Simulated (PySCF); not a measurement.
An excited-state job on `CC=C=CBB(Cl)Cl`.

Method: TDDFT PBE0/def2-SVPD, vertical, gas phase, core orbitals frozen in the response (PySCF 2.14.0, density-fitted response routines). Geometry: GFN2-xTB. The input is one job of a driver script: a line of settings, then coordinates in Å.

Command:
```bash
OMP_NUM_THREADS=1 python probes_run.py task.json out
```

Input:
```
{"job": {"kind": "uv", "xc": "PBE0", "basis": "def2-SVPD", "nstates": 8, "ntriplets": 3}, "charge": 0, "multiplicity": 1}
C     -2.241827     0.816265    -0.364021
C     -1.398945     0.068154     0.626600
C     -0.451541    -0.754209     0.317251
C      0.548925    -1.542764    -0.008291
B      1.981718    -1.019921    -0.196344
B      2.349840     0.587474     0.040756
Cl     2.897419     1.193130     1.569878
Cl     2.188037     1.779415    -1.206347
H     -2.101293     1.888338    -0.230682
H     -1.969389     0.549446    -1.381369
H     -3.295093     0.588440    -0.204311
H     -1.624925     0.248739     1.670152
H      0.322330    -2.595394    -0.145351
H      2.794064    -1.807585    -0.510088
```

Task: What does the run print?

Result: 
```
coarse grid: 13488 points
cycle   1  E = -1125.0107574919  dE =  9.021e-01  |g| = 3.422e-01  |ddm| = 8.226e+00
cycle   2  E = -1125.0120130027  dE = -1.256e-03  |g| = 3.575e-01  |ddm| = 1.771e+00
cycle   3  E = -1125.0443601351  dE = -3.235e-02  |g| = 7.273e-02  |ddm| = 7.371e-01
cycle   4  E = -1125.0455685583  dE = -1.208e-03  |g| = 2.952e-02  |ddm| = 2.095e-01
cycle   5  E = -1125.0457888792  dE = -2.203e-04  |g| = 8.766e-03  |ddm| = 8.118e-02
cycle   6  E = -1125.0458129105  dE = -2.403e-05  |g| = 2.193e-03  |ddm| = 2.481e-02
cycle   7  E = -1125.0458142187  dE = -1.308e-06  |g| = 5.871e-04  |ddm| = 5.727e-03
final grid: 122976 points
cycle   8  E = -1125.1668354938  dE = -3.179e-05  |g| = 6.377e-03  |ddm| = 1.087e-01
cycle   9  E = -1125.1668341502  dE =  1.344e-06  |g| = 6.756e-03  |ddm| = 2.733e-02
cycle  10  E = -1125.1668471376  dE = -1.299e-05  |g| = 8.100e-04  |ddm| = 1.352e-02
cycle  11  E = -1125.1668473006  dE = -1.630e-07  |g| = 2.500e-04  |ddm| = 2.335e-03
cycle  12  E = -1125.1668473160  dE = -1.539e-08  |g| = 6.249e-05  |ddm| = 5.355e-04
cycle  13  E = -1125.1668473168  dE = -8.965e-10  |g| = 2.064e-05  |ddm| = 1.991e-04
converged SCF energy = -1125.1668473168

Static polarisability (au): isotropic 105.698, principal 91.477 96.922 128.694

Singlet excitations
state   eV       nm        f      main configurations
  1   3.8399    322.9   0.00049   H->L 0.98
  2   4.6156    268.6   0.00294   H-1->L 0.93
  3   5.1729    239.7   0.01021   H->L+1 0.78, H-1->L+1 0.19
  4   5.3416    232.1   0.08730   H-1->L+1 0.44, H-2->L 0.41
  5   5.4827    226.1   0.14942   H-2->L 0.41, H-1->L+1 0.31, H->L+1 0.13
  6   5.7705    214.9   0.05322   H-2->L+1 0.48, H-3->L 0.25, H-3->L+1 0.18
  7   5.7912    214.1   0.03991   H-3->L 0.59, H-2->L+1 0.30
  8   6.0710    204.2   0.00427   H-3->L+1 0.79, H-2->L+1 0.17

Triplet excitations (Tamm-Dancoff, eV): 3.5037 3.7068 4.0433
```

The SCF starts on a coarse grid where the log names one; the energy can jump when the final grid takes over, and dE then counts from the start density on the new grid. H and L stand for HOMO and LUMO; the number after each pair is its weight.

Task: Give S1 in cm⁻¹ and kJ/mol.

Result: 3.8399 eV × 8065.54 = 30971 cm⁻¹; × 96.485 = 370.5 kJ/mol.

Task: How does the lowest singlet excitation compare with the HOMO–LUMO gap?

Result: HOMO -7.62 eV and LUMO -2.21 eV give a gap of 5.41 eV; S1 at 3.84 eV lies 1.57 eV below it.

In short: HOMO -7.62 eV, LUMO -2.21 eV; lowest singlet 3.84 eV; lowest triplet 3.50 eV (Tamm–Dancoff); mean polarisability 105.7 au.

Task: Estimate the wall time. Hardware: one thread of an AMD EPYC 7R43, no GPU, shared host. And the peak memory of the process?

Result: About 32 s, with 0.89 GiB resident at the peak, the Python interpreter and its libraries included.

One conformer stands for the species.
Labels such as C1 count atoms from 1, the log's own numbers from 0.
